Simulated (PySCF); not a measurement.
How methods differ on the ionisation energy of Mt⁷⁷⁺

Mt⁷⁷⁺ [Ar] 3d10 4s2 4p2 (3P) → Mt⁷⁸⁺ [Ar] 3d10 4s2 4p1 (2P), as a difference of total energies. All numbers are calculated (PySCF 2.14, the spin-free X2C one-electron Hamiltonian (Gaussian nucleus), in an even-tempered Gaussian basis (17 s from 15 bohr⁻², ratio 2.5; 14 p from 20 bohr⁻², ratio 2.5; 7 d from 35 bohr⁻², ratio 2.5; 4 f from 89 bohr⁻², ratio 2.7; 4 g from 130 bohr⁻², ratio 2.7)). Correlated levels: outer shells: [Ne] frozen; virtual orbitals above 40 to 60 times the deepest correlated orbital energy dropped. The calculations carry no spin-orbit coupling.

| method | ionisation energy (eV) |
| --- | --- |
| UHF | 6451.6 |
| LDA | 6454.0 |
| PBE | 6453.4 |
| PBE0 | 6453.3 |
| r2SCAN | 6453.7 |
| M06 | 6452.8 |
| BLYP | 6454.3 |
| MP2 (outer shells) | 6452.8 |
| SCS-MP2 (outer shells) | 6452.5 |

Spin-orbit coupling is strong in these open shells (close to jj coupling). The scalar numbers leave it out and a first-order estimate fails, so it can dominate the gap to the real levels.

Breit and QED terms and the two-electron picture change are absent.

For comparison: 7030 ± 120 eV (theoretical estimate listed by NIST; NIST Atomic Spectra Database, ionization energies).
